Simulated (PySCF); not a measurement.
Heavy-atom effects in SMILES C[CH2][Zr]([Cl])([Cl])[Cl], C2H5Cl3Zr

Bonds: Zr1-C2 2.170 Å, Zr1-Cl9 2.339 Å, Zr1-Cl10 2.332 Å, Zr1-Cl11 2.333 Å, C2-C3 1.526 Å. C2 carries H4, H5; C3 carries H6, H7, H8.

Calculated values (PySCF 2.14 with density-fitted X2C routines): GIAO shieldings, PBE0/pcSseg-1 (x2c-TZVPall-2c with s functions decontracted on Zr, pcSseg-1 with s functions decontracted on Cl), no solvent, Gaussian nuclear model, structure from PBE0-D3(BJ)/def2-SVP.

Equivalent atoms are averaged.

Isotropic shieldings, SFX2C-1e:
```
        atoms  σ (ppm)
          Zr1      178
Cl9/Cl10/Cl11    385.2
           C2    104.5
           C3    168.9
        H4/H5    29.14
     H6/H7/H8    29.70
```

Q: Give the shieldings of the two-component calculation and the changes.

A: 
| atoms | place against the nearest atom past Zn | spin change | σ, full (ppm) |
| --- | --- | --- | --- |
| Zr1 | itself | +358 | 536 |
| Cl9/Cl10/Cl11 | bonded | +31.0 | 416.2 |
| C2 | bonded | -8.8 | 95.6 |
| C3 | 2 bonds away | +0.8 | 169.6 |
| H4/H5 | 2 bonds away | +0.11 | 29.24 |
| H6/H7/H8 | 3 bonds away | -0.20 | 29.50 |

Spin change: spin–orbit X2C less spin-free X2C; at a heavy nucleus it also holds the spin-dependent field terms, which shield all compounds of the element alike (a few ppm at F already). Among H and C the largest spin change is at C2 (bonded): deshielded by 8.8 ppm, so its chemical shift rises against a spin-free estimate.

Q: How much does spin–orbit coupling lower the total energy, and what happens to the HOMO–LUMO gap?

A: With screened-nuclear spin–orbit coupling the energy falls by 5.2 eV, nearly all of it in the cores of the heavy atoms; the gap stays at 5.63 eV.

Of two timed runs behind this (inputs of 11 atoms), the shorter took 95 s of wall time and the longer 6.1 min, on one thread of Arm Neoverse V1. The hosts were shared with other jobs, which can slow a run.
